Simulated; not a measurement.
Born–Oppenheimer molecular dynamics of H$_{8}$SeSi$_{2}$ (11 atoms, charge 0, multiplicity 1). It starts at the highest image of a converged band. Of that band: Neighbouring images differ by up to 1.6 eV, so the band resolves the path poorly. A vibrational analysis at the climbing image gives one clearly imaginary mode, 1282i cm⁻¹, and a faint second one (38i cm⁻¹) that may be numerical noise or a soft torsion: probably a first-order saddle point.

All numbers below come from RKS PBE0/def2-SVP.

```json
{
  "ensemble": "NVE (velocity Verlet)",
  "time step": "0.5 fs",
  "steps asked": "160",
  "starting velocities drawn for": "100 K",
  "seed": "12121"
}
```

Frames 2.5 fs apart, positions in Å.

Velocities at 10.0 fs (Å/ps):

```
Si 0.45 0.29 0.47
H -18.43 -12.23 5.09
H -10.53 -12.32 -6.59
H 13.38 9.80 -1.96
Si -0.23 -1.02 -0.49
H -20.39 25.70 27.91
Se 0.29 -0.02 -0.41
H -5.73 4.52 -2.47
H 10.83 -3.60 3.80
H 3.70 8.11 4.10
H -1.91 2.03 2.65
```

```xyz
11
Properties=species:S:1:pos:R:3 time_fs=10.0 energy_less_start_eV=-0.058 T=150
Si -0.347 -0.133 -0.747
H 1.113 0.594 -0.888
H 0.034 -0.877 -2.039
H -1.806 0.030 -0.838
Si 0.340 -1.370 1.129
H 0.654 1.603 -0.416
Se -0.541 2.312 0.364
H 0.479 -0.343 2.224
H -0.688 -2.346 1.538
H 1.654 -2.012 0.852
H -0.975 2.886 -0.892
11
Properties=species:S:1:pos:R:3 time_fs=12.5 energy_less_start_eV=-0.190 T=263
Si -0.344 -0.134 -0.747
H 1.055 0.554 -0.883
H -0.005 -0.910 -2.043
H -1.788 0.060 -0.849
Si 0.339 -1.372 1.128
H 0.599 1.683 -0.335
Se -0.540 2.313 0.364
H 0.468 -0.339 2.217
H -0.666 -2.365 1.552
H 1.665 -1.993 0.862
H -0.986 2.897 -0.898
11
Properties=species:S:1:pos:R:3 time_fs=15.0 energy_less_start_eV=-0.248 T=314
Si -0.337 -0.140 -0.749
H 0.985 0.503 -0.897
H -0.070 -0.952 -2.022
H -1.801 0.105 -0.869
Si 0.338 -1.372 1.127
H 0.579 1.787 -0.252
Se -0.540 2.314 0.364
H 0.463 -0.346 2.213
H -0.653 -2.402 1.573
H 1.678 -1.979 0.873
H -1.004 2.913 -0.915
11
Properties=species:S:1:pos:R:3 time_fs=17.5 energy_less_start_eV=-0.452 T=488
Si -0.330 -0.151 -0.755
H 0.945 0.475 -0.935
H -0.152 -1.013 -1.983
H -1.814 0.160 -0.895
Si 0.336 -1.373 1.125
H 0.672 1.888 -0.212
Se -0.541 2.318 0.366
H 0.464 -0.360 2.217
H -0.634 -2.441 1.595
H 1.690 -1.966 0.883
H -1.016 2.919 -0.917
11
Properties=species:S:1:pos:R:3 time_fs=20.0 energy_less_start_eV=-0.707 T=707
Si -0.326 -0.168 -0.763
H 0.966 0.493 -1.002
H -0.242 -1.102 -1.940
H -1.798 0.216 -0.920
Si 0.332 -1.373 1.125
H 0.836 2.005 -0.194
Se -0.543 2.323 0.369
H 0.469 -0.375 2.232
H -0.600 -2.467 1.609
H 1.697 -1.953 0.890
H -1.016 2.911 -0.897
11
Properties=species:S:1:pos:R:3 time_fs=22.5 energy_less_start_eV=-0.810 T=796
Si -0.324 -0.188 -0.773
H 1.006 0.531 -1.095
H -0.329 -1.217 -1.897
H -1.748 0.266 -0.942
Si 0.329 -1.374 1.125
H 0.946 2.167 -0.148
Se -0.545 2.329 0.372
H 0.477 -0.392 2.255
H -0.554 -2.478 1.614
H 1.697 -1.939 0.893
H -1.008 2.898 -0.878
11
Properties=species:S:1:pos:R:3 time_fs=25.0 energy_less_start_eV=-1.013 T=971
Si -0.321 -0.212 -0.786
H 1.004 0.553 -1.200
H -0.404 -1.341 -1.843
H -1.685 0.308 -0.963
Si 0.325 -1.374 1.126
H 0.946 2.369 -0.059
Se -0.545 2.336 0.376
H 0.485 -0.412 2.280
H -0.513 -2.487 1.611
H 1.693 -1.925 0.887
H -1.001 2.890 -0.887
11
Properties=species:S:1:pos:R:3 time_fs=27.5 energy_less_start_eV=-1.270 T=1191
Si -0.316 -0.238 -0.802
H 0.933 0.537 -1.302
H -0.460 -1.454 -1.769
H -1.639 0.351 -0.987
Si 0.322 -1.373 1.128
H 0.858 2.591 0.061
Se -0.544 2.344 0.381
H 0.489 -0.438 2.300
H -0.493 -2.508 1.604
H 1.691 -1.912 0.872
H -0.994 2.888 -0.918
11
Properties=species:S:1:pos:R:3 time_fs=30.0 energy_less_start_eV=-1.389 T=1294
Si -0.309 -0.268 -0.822
H 0.815 0.492 -1.401
H -0.495 -1.544 -1.678
H -1.622 0.393 -1.015
Si 0.320 -1.371 1.131
H 0.779 2.830 0.183
Se -0.543 2.353 0.386
H 0.489 -0.467 2.316
H -0.494 -2.541 1.591
H 1.692 -1.901 0.848
H -0.981 2.879 -0.942
11
Properties=species:S:1:pos:R:3 time_fs=32.5 energy_less_start_eV=-1.449 T=1345
Si -0.304 -0.300 -0.843
H 0.711 0.448 -1.511
H -0.515 -1.612 -1.581
H -1.619 0.420 -1.043
Si 0.318 -1.369 1.136
H 0.754 3.096 0.302
Se -0.543 2.362 0.391
H 0.486 -0.494 2.333
H -0.506 -2.567 1.566
H 1.693 -1.891 0.817
H -0.958 2.859 -0.941
11
Properties=species:S:1:pos:R:3 time_fs=35.0 energy_less_start_eV=-1.382 T=1288
Si -0.301 -0.336 -0.865
H 0.666 0.429 -1.652
H -0.526 -1.673 -1.500
H -1.611 0.419 -1.061
Si 0.317 -1.367 1.142
H 0.709 3.353 0.425
Se -0.542 2.373 0.397
H 0.479 -0.515 2.355
H -0.518 -2.573 1.522
H 1.689 -1.883 0.785
H -0.928 2.834 -0.927
11
Properties=species:S:1:pos:R:3 time_fs=37.5 energy_less_start_eV=-1.338 T=1250
Si -0.302 -0.373 -0.887
H 0.658 0.410 -1.798
H -0.536 -1.740 -1.450
H -1.594 0.387 -1.065
Si 0.317 -1.364 1.148
H 0.575 3.546 0.548
Se -0.540 2.384 0.403
H 0.469 -0.530 2.381
H -0.528 -2.559 1.464
H 1.678 -1.875 0.758
H -0.899 2.816 -0.931
```

Of the whole run (80 fs, mean temperature of the second half 1457 K): The conserved energy stayed within 0.08 meV per atom of its start (net change 0.0046 meV per atom), so the integration is sound. The kinetic energy rose, since the run started high on the potential surface and went downhill. It ends in pieces (H2Se + H6Si2), so much of that is their flight and rotation, not heat. A run of 0.08 ps of so small a system gives no equilibrium averages. The orbitals stay closed-shell, which can raise the energy where a bond breaks towards radicals; this wasn't checked here.

Run time: 6.1 min on 2 threads of AMD EPYC 9R14 (Zen 4), on a shared host, peak memory 0.26 GiB.
